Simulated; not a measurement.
`CCCF` + HI → `FCCI` + CH₄ at 400 K and 1 bar (substitution at a C–C bond).

Gas-phase electronic energies from the program, PBE0-D4/def2-TZVP geometries. CCSD(T)/CBS is the MP2 limit (def2-TZVPP, def2-QZVPP) plus CCSD(T) − MP2 in def2-TZVPP, frozen cores. This one scheme is used for every species. def2 core potentials past Kr. For I outer-core shells are correlated without core-valence functions, which leaves a few kJ/mol of doubt a bond. One conformer a species, not always the lowest.

```csv
species,CCSD(T)/CBS energy (Eh),H − E (kJ/mol),S (J/(mol·K))
`CCCF`,-218.16231,278.6,320.1
HI,-298.03592,25.7,215.0
`FCCI`,-475.73911,177.3,337.9
CH₄,-40.46206,131.3,197.2
```

H − E and S are ideal-gas, rigid-rotor, harmonic terms from PBE0-D4/def2-TZVP, for one conformer and one mirror image of each species. 1 Eh = 2625.50 kJ/mol, R = 8.31446 J/(mol·K).

Q: By hand: ΔE, ΔH, ΔS and ΔG.

A: ΔE = (-475.73911) + (-40.46206) − (-218.16231) − (-298.03592) = -0.00294 Eh = -7.7 kJ/mol. Δ(H − E) = 177.3 + 131.3 − 278.6 − 25.7 = 4.3, so ΔH = -3.4 kJ/mol. ΔS = 337.9 + 197.2 − 320.1 − 215.0 = 0.0 J/(mol·K). ΔG = -3.4 − 400 × (0.0)/1000 = -3.4 kJ/mol.

Q: By hand: the equilibrium constant, and the temperature at which ΔG would vanish if ΔH and ΔS stayed fixed.

A: log₁₀ K = −ΔG/(RT ln 10) = 0.4. With ΔH or ΔS at zero there is no such temperature.

The number of gas molecules stays the same, so ΔS is small and ΔH decides. The sign of ΔG lies within the doubt. A doubt of 5 kJ/mol in ΔE shifts log₁₀ K by 0.7 here. Other conformers and mirror images would add mixing entropy, several J/(mol·K) or more a flexible species. These are equilibria of isolated gas molecules and say nothing of rates. Largest T1 diagnostic: 0.010 (customary marks: 0.02 for closed shells, 0.045 for open ones).

ΔS is within the doubt of such terms, so its sign, and with it that verdict, could turn.

Wall-clock times of runs on species here (2 to 11 atoms): PBE0-D4/def2-TZVPP single point (4 runs), 0.25 to 3.7 s each; PBE0-D4/def2-TZVP relaxation (4 runs), 0.85 to 22 s each; MP2/def2-QZVPP single point (2 runs), 13 to 19 s each; PBE0-D4/def2-TZVP vibrational analysis (4 runs), 1.7 s to 2.1 min each. They ran on 2 to 4 threads of Intel Xeon Platinum 8175M (where recorded). Some hosts were shared with other jobs. The program was a development build.
